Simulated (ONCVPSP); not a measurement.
**polonium: ONCV pseudisation with Wu-Cohen, scalar-relativistic reference atom.**

ONCVPSP 4.0.1 input, shortened (lines: element, Z, core and valence counts, functional; n l f; lmax; l rc ep ncon nbas qcut; lloc lpopt rc5 dvloc0; l nproj debl; icmod fcfact rcfact), Wu-Cohen, scalar-relativistic:

```
  Po 84.00   12    3  -118130      upf
    1    0    2.00
    2    0    2.00
    2    1    6.00
    3    0    2.00
    3    1    6.00
    3    2   10.00
    4    0    2.00
    4    1    6.00
    4    2   10.00
    4    3   14.00
    5    0    2.00
    5    1    6.00
    5    2   10.00
    6    0    2.00
    6    1    3.00
    3
    0    1.50    0.00    4    6    4.30
    1    2.20    0.00    4    8    3.70
    2    1.80    0.00    5    9   10.50
    3    2.20    0.11    4    8    5.50
    4    5    1.10    1.00
    0    2    0.90
    1    2    3.40
    2    2    1.40
    3    2    2.90
    3    3.50    1.45
```

(1) Does this generation succeed?

Answers

(1) No. ONCVPSP 4.0.1 stopped with "test_data: must have ncon+3 <= nbas <= ncon+5, l= 0": the input breaks a rule of the program on the basis size: nbas must lie between ncon + 3 and ncon + 5.

Time and hardware: the ONCVPSP run behind this lasted 0.01 s of wall time on one thread (processor not recorded).
